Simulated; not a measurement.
Reaction (substitution at a C–O bond): `C[O][Al]([OH])[F]` + `CNC=O` → `CN(C)C=O` + `[OH][Al]([OH])[F]`

Calculated with an electronic-structure code (gas phase, PBE0-D4/def2-TZVP geometries, no zero-point term in ΔE). CCSD(T)/CBS is the MP2 limit (def2-TZVPP, def2-QZVPP) plus CCSD(T) − MP2 in def2-TZVPP, frozen cores. This one scheme is used for every species. Functionals use def2-TZVPP. HSE06 is defined as in plane-wave codes. One conformer a species, not always the lowest.

`C[O][Al]([OH])[F]`:

Z-matrix (Å, degrees):
```
C
O 1 1.400
H 1 1.096 2 112.5
H 1 1.094 2 109.8 3 -120.7
H 1 1.094 2 109.8 3 120.7
Al 2 1.668 1 135.0 3 0.0
F 6 1.642 2 118.5 1 180.0
O 6 1.684 2 120.7 1 -0.0
H 8 0.955 6 123.6 2 -180.0
```

`CNC=O`:

Cartesian coordinates in Å:
```
C 0.783 0.606 -0.515
N -0.248 -0.381 -0.315
C -0.872 -0.560 0.869
O -0.652 0.066 1.881
H 1.722 0.141 -0.825
H 0.487 1.343 -1.267
H 0.938 1.116 0.434
H -0.526 -0.967 -1.082
H -1.631 -1.363 0.820
```

`CN(C)C=O`:

Cartesian coordinates in Å:
```
C -1.346 0.077 0.214
N 0.081 0.132 0.032
C 0.745 -1.047 -0.446
C 0.761 1.269 0.307
O 0.276 2.302 0.711
H -1.681 1.045 0.580
H -1.614 -0.698 0.939
H -1.849 -0.148 -0.732
H 0.600 -1.888 0.241
H 1.816 -0.855 -0.533
H 0.366 -1.342 -1.431
H 1.845 1.155 0.118
```

`[OH][Al]([OH])[F]`:

Z-matrix (Å, degrees):
```
Al
O 1 1.680
F 1 1.647 2 120.7
O 1 1.680 2 118.5 3 180.0
H 2 0.955 1 122.9 3 0.0
H 4 0.955 1 122.9 2 -180.0
```

```
          level  ΔE (eV)
     r2SCANh-D4    -0.44
       HSE06-D4    -0.43
         revPBE    -0.38
           BLYP    -0.34
         r2SCAN    -0.43
        r2SCANh    -0.43
 MP2/def2-TZVPP    -0.52
CCSD/def2-TZVPP    -0.43
```

**Question.** What does CCSD(T)/CBS give? (Estimate.)

**Answer.** The program gave: -0.46 eV. The listed levels differ from it by 0.02, 0.03, 0.08, 0.12, 0.03, 0.03, -0.06, 0.03 eV.

Largest T1 diagnostic among the species: 0.015.

Leaving LDA and LC-ωPBE aside and taking each functional with its dispersion term where it has one, the values, not all of them listed here, spread over 0.10 eV, from revPBE-D4 to BHLYP-D4. LDA lies −0.10 eV from PBE without D4. The D4 term adds −0.04 eV with B3LYP and −0.02 eV with PBE0; it sums over pairs of atoms, weighted by their polarisabilities, and B3LYP, whose exchange is more repulsive, gets the larger term.

B3LYP here is the variant with VWN-RPA as its local correlation; programs differ in this.

CCSD(T)/CBS has its own doubt, a few kJ/mol and more with outer-core shells, so smaller differences from it don't rank the levels.

Wall-clock times of runs on species here (6 to 12 atoms): revPBE-D4/def2-TZVPP single point (4 runs), 1.5 to 2.7 s each on 2 to 4 threads; LC-wPBE/def2-TZVPP single point (3 runs), 1.9 to 4 s each on 2 to 4 threads; BHLYP-D4/def2-TZVPP single point (4 runs), 2.1 to 4.2 s each on 2 to 4 threads; MP2/def2-QZVPP single point (3 runs), 11 to 19 s each on 2 to 4 threads; CCSD(T)/def2-QZVPP single point, 19 s on one NVIDIA H100 GPU, with 2 threads; PBE0-D4/def2-TZVP vibrational analysis (4 runs), 79 s to 4 min each on 2 to 4 threads. They ran on Arm Neoverse V1 or Arm Neoverse V2 (where recorded). Some hosts and some GPUs were shared, and the program was a development build.
